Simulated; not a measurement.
Coulomb parameter of the 5d shell of the osmium ion Os3+ in the model configuration [Xe] 4f14 5d4 6s1, as a second difference U = [E(n + 0.25) + E(n - 0.25) - 2 E(n)] / (0.25)^2 with all orbitals relaxed. "Bare": the charge of the atom changes with n. "Screened": the 6s shell takes up the change at fixed total charge, which measures U(5d,5d) + U(6s,6s) - 2 U(5d,6s). All-electron calculation, Dirac Kohn-Sham, PBE, spin-unpolarised, spherical densities, finite nucleus; open shells are shared between the two j in proportion to 2j + 1; Fermi nuclear charge, rms radius 5.4126 fm. Program: a radial shooting solver on a logarithmic mesh with Libxc functionals. Estimate both.

Answer. U(bare) = 12.900 eV, U(screened by 6s) = 1.166 eV.

Run times: 5 timed runs behind this needed 0.13 s of wall time each, on one thread (processor not recorded).
